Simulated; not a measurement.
Values are calculated unless marked as measured or tabulated.
Question: Neutral radium: order these configurations by energy. Code: a radial shooting solver on a logarithmic mesh with Libxc functionals. Model: scalar-relativistic Kohn-Sham, r2SCAN, spin-polarised, spherical densities, finite nucleus; meta-GGA in the generalised Kohn-Sham scheme; Fermi nuclear charge, rms radius of each element as measured or else 0.836 A^(1/3) + 0.57 fm. Open shells are filled with parallel spins first. [Rn] 5f1 7s1; [Rn] 6d1 7s1; [Rn] 7s1 7p1; [Rn] 7s2.

Answer: From the lowest, in eV above it: [Rn] 7s2 0.000; [Rn] 6d1 7s1 1.432; [Rn] 7s1 7p1 1.694; [Rn] 5f1 7s1 4.068.

Timing: 4 timed runs behind this took 0.24 to 2.5 s of wall time each, on one thread (processor not recorded).
